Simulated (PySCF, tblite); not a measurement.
Isomers of C2H12SSi4. Calculated harmonic vibrations of the isolated species, GFN2-xTB (tblite), most abundant isotopes, no scaling. Errors from tens to a few hundred cm⁻¹ against measured bands are possible. Modes of hydrogen on silicon can be 10 to 20 % off. One conformer each.

Electronic energies: PBE0/pcSseg-1 single points on the GFN2-xTB geometries (PySCF, gas phase).

| SMILES | electronic energy, lowest = 0 (kcal/mol) |
| --- | --- |
| C=C[Si]([SiH3])([SiH3])S[SiH3] | 12.4 |
| C[SiH2][Si@@]1([SiH3])[SiH2]CS1 | 3.7 |
| C[C@H]1[SiH2][Si@@H](S[SiH3])[SiH2]1 | 0.0 |

Problem. How do GFN2-xTB zero-point energies change the relative energies?

Solution. 
```csv
SMILES,ZPE (kcal/mol),of it from modes above 1550 cm⁻¹,electronic (kcal/mol),"with ZPE, lowest = 0 (kcal/mol)",lowest mode (cm⁻¹),rings
C[C@H]1[SiH2][Si@@H](S[SiH3])[SiH2]1,76.5,42.7,0.0,0.0,15i,1
C[SiH2][Si@@]1([SiH3])[SiH2]CS1,76.5,43.7,3.7,3.7,17,1
C=C[Si]([SiH3])([SiH3])S[SiH3],72.7,44.6,12.4,8.6,15i,0
```

The zero-point energies span 3.8 kcal/mol, from `C=C[Si]([SiH3])([SiH3])S[SiH3]` to `C[SiH2][Si@@]1([SiH3])[SiH2]CS1`. Slightly imaginary modes are left out of the zero-point energy: `C[C@H]1[SiH2][Si@@H](S[SiH3])[SiH2]1` 15.2i cm⁻¹ and `C=C[Si]([SiH3])([SiH3])S[SiH3]` 14.8i cm⁻¹. The order is unchanged.

Problem. And how do the electronic energies of GFN2-xTB itself compare?

Solution. `C[C@H]1[SiH2][Si@@H](S[SiH3])[SiH2]1` 0.0; `C[SiH2][Si@@]1([SiH3])[SiH2]CS1` 23.9; `C=C[Si]([SiH3])([SiH3])S[SiH3]` 8.9 kcal/mol, lowest = 0. Against the energies above, taken from the same isomer `C[C@H]1[SiH2][Si@@H](S[SiH3])[SiH2]1`, the largest difference is 20.2 kcal/mol.

Wall-clock times with 19 atoms in the input: PBE0/pcSseg-1 NMR shielding in PySCF (3 runs), 73 to 97 s each. They ran on one thread of Arm Neoverse N1. The hosts were shared with other jobs.
